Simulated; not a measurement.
Values are calculated unless marked as measured or tabulated.
Task: Coulomb parameter of the 4d shell of neutral ruthenium in the model configuration [Kr] 4d7 5s1, as a second difference U = [E(n + 0.5) + E(n - 0.5) - 2 E(n)] / (0.5)^2 with all orbitals relaxed. "Bare": the charge of the atom changes with n. "Screened": the 5s shell takes up the change at fixed total charge, which measures U(4d,4d) + U(5s,5s) - 2 U(4d,5s). Code: a radial shooting solver on a logarithmic mesh with Libxc functionals. Model: scalar-relativistic Kohn-Sham, PBEsol, spin-unpolarised, spherical densities, finite nucleus; Fermi nuclear charge, rms radius 4.4809 fm. Estimate both.

Result: U(bare) = 8.947 eV, U(screened by 5s) = 1.347 eV, against the Slater integral F0(4d,4d) = 14.717 eV with frozen orbitals. The step up makes a negative ion, whose loosely bound charge lowers the bare value.

Timing: 5 timed runs behind this took 0.12 to 0.15 s of wall time each (median 0.13 s), on one thread (processor not recorded).
